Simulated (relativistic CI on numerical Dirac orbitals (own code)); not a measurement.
**Cn⁷⁶⁺: sensitivity of the levels to the model**

Base calculation: Dirac-Coulomb-Breit CI, separate exchange-only KLI orbitals for each configuration, model QED, unscaled Slater integrals.

Configurations in the expansion (outside the closed core [Ar] 3d10): 4s2 4p6, 4s2 4p5 4d, 4s2 4p5 4f, 4s 4p6 4d, 4s 4p6 4f, 4s2 4p5 5s, 4s2 4p5 5p, 4p6 4d 4f, 4s2 4p5 5d, 4s 4p6 5s, 4s2 4p5 5f, 4s2 4p5 5g, 4s 4p6 5p, 4s2 4p5 6s, 4p6 4f 5s, 4s 4p6 5d, 4s2 4p5 6p, 4s 4p6 5f, 4s2 4p5 6d, 4s 4p6 5g, 4s2 4p5 6f, 4p6 4d2, 4p5 4d3, 4p5 4d2 4f, 4p5 4d2 5s, 4p5 4d2 5p, 4p6 4f2, 4p5 4d 4f2, 4p5 4f3, 4p5 4f2 5s, 4p5 4f2 5p, 4p6 4d 5s, 4p5 4d 4f 5s, 4p5 4d 5s2, 4p5 4d 5s 5p. Double excitations out of closed p, d and f shells are left out; levels of such configurations are missing from the list, as are those of other unlisted configurations, and high levels can miss mixing partners. These lack a partner that the ground configuration has and come out too high: 4s2 4p5 5d, 4s2 4p5 5f, 4s2 4p5 5g, 4s2 4p5 6s, 4s2 4p5 6p.

The lowest level and the first level of each name with at least 55 % of one term (blank where a level has no safe partner in the second run):

```
           Level  Base (eV)  Shift (eV)
    4s2 4p6 1S_0       0.00        0.00
4s2 4p5 4d 3P°_0     292.18       -0.36
4s2 4p5 4d 3P°_1     303.61       -0.36
4s2 4p5 4d 3F°_4     464.13       -0.36
4s2 4p5 4d 3D°_3     478.20       -0.36
4s2 4p5 4d 1P°_1     510.12       -0.36
 4s2 4p5 4f 3D_1     812.70       -0.81
 4s2 4p5 4f 3G_5     870.75       -0.81
 4s2 4p5 4f 3F_4     883.16       -0.81
 4s2 4p5 4f 1D_2     883.56       -0.81
4s2 4p5 4d 3F°_2    1231.56       -0.35
  4s 4p6 4d 3D_1    1475.03       -0.44
  4s 4p6 4d 3D_2    1481.85       -0.44
  4s 4p6 4d 3D_3    1637.92       -0.43
  4s 4p6 4d 1D_2    1652.78       -0.43
 4s2 4p5 4f 3G_3    1750.11       -0.82
4s2 4p5 5s 3P°_2    1934.97       -1.58
4s2 4p5 5s 1P°_1    1939.21       -1.56
 4s 4p6 4f 3F°_2    1992.50       -0.91
 4s 4p6 4f 3F°_3    1996.34       -0.91
 4s 4p6 4f 3F°_4    2045.14       -0.90
 4s 4p6 4f 1F°_3    2052.55       -0.90
```

At this charge energies of transitions that change n are usually good to better than 1 %, and those within a shell (Δn = 0) to a few per cent.

Task: One thing was changed in a second run, which moved the levels as shown. Which?
A. one mean potential for all configurations
B. Breit term removed
C. configuration mixing switched off
D. QED terms removed

Result: A. One mean potential for all configurations. One potential for all configurations removes the relaxation of the orbitals, which moves whole configurations and changes the integrals a little.

LS names give the leading component of a level, which can be under half, so a name can repeat, a term be missing and a line seem to break the LS rules.

Cost: of two timed runs behind this, the shorter needed 2.3 s of wall time and the longer 3 s, on one thread of Intel Xeon 6975P-C (Granite Rapids). The hosts were shared with other jobs, which can slow a run.
